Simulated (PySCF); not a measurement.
PySCF input:

```python
from pyscf import gto, scf, dft

mol = gto.M(
    atom='''
    In    1.27230024    0.09623716   -0.01291299
    I    -0.74208703    1.79321673   -1.46642343
    I    -0.43419054   -1.88219071    1.47836185
    ''',
    basis='def2-tzvpd',
    ecp='def2-tzvp',
    charge=-1,
    spin=0,
    verbose=4,
)

mf = dft.RKS(mol, xc='tpssh').density_fit(auxbasis='def2-universal-jkfit')
mf.grids.level = 3
mf.conv_tol = 1e-9
mf.max_cycle = 100
mf.max_memory = 1500
mf.kernel()
if not mf.converged:
    mf = mf.newton()
    mf.kernel(mf.make_rdm1())
mf.analyze()
```

What final total energy does it print?

-785.52125 Eh (TPSSh/def2-TZVPD).
